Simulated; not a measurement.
Reactions of C2H3FOSi, SMILES `C#C[SiH](O)F`.

Program: an electronic-structure code. Geometries: PBE0-D4/def2-TZVP. ΔE: electronic, gas phase. CCSD(T)/CBS adds triple-zeta CCSD(T) − MP2 to the extrapolated MP2 energy (def2 sets, frozen cores). This one scheme is used for every species. DFT in def2-TZVPP. def2 core potentials past Kr. For Ga, Te outer-core shells are correlated without core-valence functions, which leaves a few kJ/mol of doubt a bond. Scalar relativity is left out up to krypton. One conformer a species, not always the lowest.

```json
{"reaction": "`C#C[SiH](O)F` + `N[SiH3]` → `O[SiH](F)N[SiH3]` + acetylene", "CCSD(T)/CBS(def2) (eV)": "?"}
{"reaction": "`C#C[SiH](O)F` + `O[Si](O)(O)[TeH]` → `O[SiH](F)[Si](O)(O)O` + `C#C[TeH]`", "CCSD(T)/CBS(def2) (eV)": "1.52"}
{"reaction": "`C#C[SiH](O)F` + `O[SiH](F)N[SiH2]F` → `O[Si@@H](F)N[Si@@H](O)F` + `C#C[SiH2]F`", "CCSD(T)/CBS(def2) (eV)": "-0.07"}
{"reaction": "`C#C[SiH](O)F` + `[CH3][AlH][CH]=O` → `C#C[SiH](O)[AlH][CH3]` + `O=CF`", "CCSD(T)/CBS(def2) (eV)": "1.47"}
{"reaction": "`C#C[SiH](O)F` + `BCC[SiH2]C` → `BC[SiH](O)F` + `C#CC[SiH2]C`", "CCSD(T)/CBS(def2) (eV)": "?"}
{"reaction": "`C#C[SiH](O)F` + `C[CH](C)[GaH][CH](C)C` → `C#C[SiH2]O` + `C[CH](C)[Ga]([F])[CH](C)C`", "CCSD(T)/CBS(def2) (eV)": "0.44"}
{"reaction": "`C#C[SiH](O)F` + `FCS[SiH3]` → `C#C[SiH](F)F` + `OCS[SiH3]`", "CCSD(T)/CBS(def2) (eV)": "-0.41"}
{"reaction": "`C#C[SiH](O)F` + silanol → `O[SiH2][SiH](O)F` + acetylene", "CCSD(T)/CBS(def2) (eV)": "0.64"}
{"reaction": "`C#C[SiH](O)F` + `OB(F)F` → `O[SiH](O)F` + `C#CB(F)F`", "CCSD(T)/CBS(def2) (eV)": "0.11"}
{"reaction": "`C#C[SiH](O)F` + `BOB` → `BO[SiH](O)F` + `BC#C`", "CCSD(T)/CBS(def2) (eV)": "?"}
```

Problem. Fill in the missing values. (Best estimate.)

Solution. Computed: `C#C[SiH](O)F` + `N[SiH3]` → `O[SiH](F)N[SiH3]` + acetylene: -0.44 eV; `C#C[SiH](O)F` + `BCC[SiH2]C` → `BC[SiH](O)F` + `C#CC[SiH2]C`: -0.20 eV; `C#C[SiH](O)F` + `BOB` → `BO[SiH](O)F` + `BC#C`: -0.11 eV.

Largest T1 diagnostic: 0.016, for `O=CF`.

Wall times of runs on species here (4 to 22 atoms): PBE0-D4/def2-TZVPP single point (30 runs), 0.4 to 9.5 s each on 2 to 5 threads, plus one NVIDIA H100 GPU for 5 of the runs; PBE0-D4/def2-TZVP vibrational analysis (19 runs), 5.5 s to 4.4 min each on 2 to 4 threads. They ran on various AMD EPYC, Arm Neoverse and Intel Xeon processors (where recorded). Some hosts and some GPUs were shared, so the times are rough. The program was a development build.
